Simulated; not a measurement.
Bh2+, 105 electrons, occupied as [Rn] 5f14 6d4 7s1.

Method: Dirac Kohn-Sham, PW91, spin-unpolarised, spherical densities, point nucleus; open shells fill j = l - 1/2 first; computed with a radial shooting solver on a logarithmic mesh with Libxc functionals.

Energy parts (eV):
part                       energy
total                 -1139813.63
kinetic                1575252.88
electron-nucleus      -3107961.30
Hartree                 410441.84
exchange-correlation    -17547.05

Orbitals (lengths in bohr, moments of r in powers of bohr; <r^-3> diverges for s and p1/2; r(90%) holds 90 % of the orbital's charge):
orbital  occ.  eigenvalue (eV)  <r^-3>      <r>  r(90%)  small-component weight
1s1/2       2        -170194.8       -  0.01063  0.0201                1.85e-01
2s1/2       2        -33838.73       -  0.04373  0.0703                4.51e-02
2p1/2       2        -32738.97       -  0.03450  0.0599                4.52e-02
2p3/2       4        -24316.70   62080  0.04706  0.0767                3.52e-02
3s1/2       2        -8950.094       -   0.1153   0.171                1.58e-02
3p1/2       2        -8459.883       -   0.1073   0.164                1.57e-02
3p3/2       4        -6443.875   16500   0.1297   0.195                1.27e-02
3d3/2       4        -5734.948    2979   0.1109   0.173                1.26e-02
3d5/2       6        -5372.742    2063   0.1171   0.181                1.20e-02
4s1/2       2        -2495.356       -   0.2480   0.356                6.05e-03
4p1/2       2        -2267.149       -   0.2445   0.355                5.93e-03
4p3/2       4        -1703.530    4725   0.2860   0.412                4.79e-03
4d3/2       4        -1363.737   827.0   0.2781   0.411                4.56e-03
4d5/2       6        -1268.902   553.3   0.2894   0.426                4.32e-03
4f5/2       6        -821.7132   148.0   0.2696   0.412                3.97e-03
4f7/2       8        -794.3781   135.2   0.2749   0.419                3.86e-03
5s1/2       2        -625.0752       -   0.4959   0.698                2.21e-03
5p1/2       2        -527.6693       -   0.5076   0.721                2.09e-03
5p3/2       4        -372.6913    1290   0.5920   0.840                1.64e-03
5d3/2       4        -235.2602   199.6   0.6346   0.917                1.40e-03
5d5/2       6        -212.9249   130.5   0.6614   0.957                1.31e-03
5f5/2       6         -55.5653   23.05   0.8216    1.26                8.56e-04
5f7/2       8         -51.4825   20.54   0.8438    1.30                8.17e-04
6s1/2       2        -115.2616       -    1.052    1.49                5.93e-04
6p1/2       2         -83.4414       -    1.146    1.64                4.97e-04
6p3/2       4         -55.5906   214.2    1.397    2.01                3.33e-04
6d3/2       4         -22.2700   18.13    1.922    2.89                1.69e-04
6d5/2       0         -20.3240   11.09    2.045    3.08                1.48e-04
7s1/2       1         -22.6129       -    2.589    3.70                9.73e-05
7p1/2       0         -16.0678       -    3.067    4.44                6.82e-05
7p3/2       0         -12.8253   26.14    3.680    5.26                4.88e-05

The highest occupied level is 6d3/2 at -22.270 eV. Summed over all electrons, <r^2> = 60.78 bohr^2, which gives a Langevin (diamagnetic) susceptibility term of -48.1 x 10^-6 cm^3/mol. For comparison, the ionisation energy in NIST's Atomic Spectra Database is 26.7 eV (semi-empirical). In exact Kohn-Sham theory the highest level is minus the ionisation energy, but local and semilocal functionals leave it too shallow, through self-interaction and a potential that decays too fast; potentials with the right tail come closer.

Beside tabulated values, note that spin-unpolarised runs miss the spin-polarisation part of the exchange energy of open shells.

The calculation behind this took 0.34 s of wall time on one thread (processor not recorded).
